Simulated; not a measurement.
The uranium anion U0.5-, 92.5 electrons, occupied as [Rn] 5f1.5 6d1 7s2 7p2 (fractional occupations, a model configuration).

Method: Dirac Kohn-Sham, PBE, spin-unpolarised, spherical densities, finite nucleus; open shells are shared between the two j in proportion to 2j + 1; Fermi nuclear charge, rms radius 5.8571 fm; computed with a radial shooting solver on a logarithmic mesh with Libxc functionals.

Energy parts (eV):
total: -763676.29
kinetic: 933800.01
electron-nucleus: -1968669.80
Hartree: 284197.48
exchange-correlation: -13003.98

Orbitals (lengths in bohr, moments of r in powers of bohr; <r^-3> diverges for s and p1/2; r(max) is where P^2 peaks):
| orbital | occ. | eigenvalue (eV) | <r^2> | <r^-3> | r(max) | small-component weight |
|---|---|---|---|---|---|---|
| 1s1/2 | 2 | -115653.7 | 0.0002621 | - | 0.008131 | 1.27e-01 |
| 2s1/2 | 2 | -21608.76 | 0.003861 | - | 0.04858 | 3.00e-02 |
| 2p1/2 | 2 | -20859.48 | 0.002657 | - | 0.03464 | 3.02e-02 |
| 2p3/2 | 4 | -17032.92 | 0.003822 | 35330 | 0.04357 | 2.55e-02 |
| 3s1/2 | 2 | -5461.804 | 0.02497 | - | 0.1371 | 1.03e-02 |
| 3p1/2 | 2 | -5116.020 | 0.02241 | - | 0.1268 | 1.03e-02 |
| 3p3/2 | 4 | -4234.435 | 0.02853 | 8763 | 0.1446 | 8.89e-03 |
| 3d3/2 | 4 | -3678.360 | 0.02141 | 1559 | 0.1112 | 8.79e-03 |
| 3d5/2 | 6 | -3499.436 | 0.02304 | 1200 | 0.1159 | 8.44e-03 |
| 4s1/2 | 2 | -1398.223 | 0.1158 | - | 0.3051 | 3.73e-03 |
| 4p1/2 | 2 | -1241.440 | 0.1155 | - | 0.3009 | 3.64e-03 |
| 4p3/2 | 4 | -1011.597 | 0.1430 | 2311 | 0.3354 | 3.11e-03 |
| 4d3/2 | 4 | -759.6365 | 0.1425 | 385.5 | 0.3231 | 2.90e-03 |
| 4d5/2 | 6 | -717.3458 | 0.1513 | 288.7 | 0.3331 | 2.77e-03 |
| 4f5/2 | 6 | -386.3645 | 0.1452 | 71.18 | 0.2834 | 2.43e-03 |
| 4f7/2 | 8 | -375.3458 | 0.1496 | 66.62 | 0.2878 | 2.38e-03 |
| 5s1/2 | 2 | -317.2478 | 0.4983 | - | 0.6345 | 1.20e-03 |
| 5p1/2 | 2 | -256.2125 | 0.5411 | - | 0.6527 | 1.11e-03 |
| 5p3/2 | 4 | -201.7275 | 0.6694 | 546.3 | 0.7241 | 9.28e-04 |
| 5d3/2 | 4 | -111.7111 | 0.8465 | 75.57 | 0.7825 | 7.39e-04 |
| 5d5/2 | 6 | -103.5608 | 0.9008 | 55.91 | 0.8059 | 7.00e-04 |
| 5f5/2 | 0.642857 | -10.0680 | 2.133 | 6.625 | 1.028 | 3.36e-04 |
| 5f7/2 | 0.857143 | -9.0937 | 2.236 | 6.078 | 1.047 | 3.23e-04 |
| 6s1/2 | 2 | -53.4499 | 2.334 | - | 1.339 | 3.06e-04 |
| 6p1/2 | 2 | -35.1558 | 2.873 | - | 1.453 | 2.50e-04 |
| 6p3/2 | 4 | -25.4150 | 3.689 | 94.82 | 1.632 | 1.97e-04 |
| 6d3/2 | 0.4 | -4.5048 | 8.051 | 7.405 | 2.129 | 9.43e-05 |
| 6d5/2 | 0.6 | -3.7289 | 8.932 | 5.229 | 2.218 | 8.55e-05 |
| 7s1/2 | 2 | -4.5675 | 15.28 | - | 3.218 | 4.79e-05 |
| 7p1/2 | 0.666667 | -1.2606 | 26.00 | - | 3.948 | 2.74e-05 |
| 7p3/2 | 1.33333 | -0.4401 | 38.04 | 7.409 | 4.606 | 1.87e-05 |

The highest occupied level is 7p3/2 at -0.440 eV. The electron density at the nucleus is 6.135e+06 e/bohr^3. The density falls to 0.001 e/bohr^3 at r = 5.96 bohr.

Timing: the calculation behind this took 0.28 s (wall time) on one thread (processor not recorded).
